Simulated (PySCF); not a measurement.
A PySCF script (with the pyscf-properties extension) for the NMR shieldings of `C#[C][Ge@@H]([NH2])[O]CC=C`, C5H9GeNO, on a GFN2-xTB geometry:

```python
import basis_set_exchange as bse
import numpy as np
from pyscf import gto, dft
from pyscf.prop import nmr

atoms = """
C    -3.131436   -1.991957   -0.392017
C    -2.568032   -0.931067   -0.445979
Ge   -1.562062    0.693986   -0.545294
N    -1.825380    1.550152    1.037058
O     0.147781    0.381753   -0.696528
C     0.949966   -0.303455    0.244719
C     2.371313   -0.282522   -0.222561
C     3.414342   -0.087268    0.561148
H    -3.645177   -2.910550   -0.342248
H    -1.793371    1.427449   -1.837873
H    -1.279000    2.388646    1.180606
H    -2.777788    1.729184    1.317170
H     0.614012   -1.348232    0.326212
H     0.863673    0.152296    1.237864
H     2.488885   -0.437777   -1.285985
H     3.303415    0.079453    1.620278
H     4.421861   -0.098062    0.181905
"""
names = dict.fromkeys(["C", "Ge", "N", "O", "H"], "pcSseg-1")
basis = {el: gto.basis.parse(bse.get_basis(n, elements=[el], fmt="nwchem")) for el, n in names.items()}
mol = gto.M(atom=atoms, basis=basis, charge=0, verbose=0)
mf = dft.RKS(mol, xc="PBE0")
mf.grids.level = 2
mf.grids.alignment = dft.numint.BLKSIZE   # the property module wants whole blocks of grid points
mf.conv_tol = 1e-9
mf.kernel()

calc = nmr.RKS(mf)   # GIAO
C = mf.mo_coeff
Co = C[:, mf.mo_occ > 0]
resp = mf.gen_response(singlet=True, hermi=2)
def vind(x):   # induced exchange potential for any number of trial vectors
    d = np.einsum("pi,xij,qj->xpq", C, 2 * x.reshape(-1, C.shape[1], Co.shape[1]), Co, optimize=True)
    return np.einsum("xpq,pi,qj->xij", resp(d - d.transpose(0, 2, 1)), C, Co, optimize=True).ravel()
mo1, _ = nmr.rhf.solve_mo1(calc, with_cphf=vind)
sigma = calc.kernel(mo1)
for i, s in enumerate(sigma):   # ppm
    print("%2d %-2s %9.2f" % (i, mol.atom_pure_symbol(i), np.trace(s) / 3))
```

Q: Give the expected output.

A: 
```
 0 C      86.98
 1 C      99.04
 2 Ge   1354.59
 3 N     251.53
 4 O     292.88
 5 C     116.48
 6 C      37.05
 7 C      67.97
 8 H      29.94
 9 H      26.25
10 H      31.44
11 H      31.43
12 H      26.82
13 H      27.15
14 H      25.22
15 H      26.33
16 H      26.40
```

These numbers come from an equivalent density-fitted implementation of the same equations, which agrees with the script to about 0.01 ppm for H and up to a few tenths of a ppm for heavy atoms, so last digits may differ.

Relativistic effects, spin–orbit coupling among them, are left out; they matter for Ge and for the light atoms bonded to it.

Size and cost of the density-fitted run: 205 basis functions, 71 s wall time on 1 thread of an Arm Neoverse N1, shared host; peak memory 1 GiB.
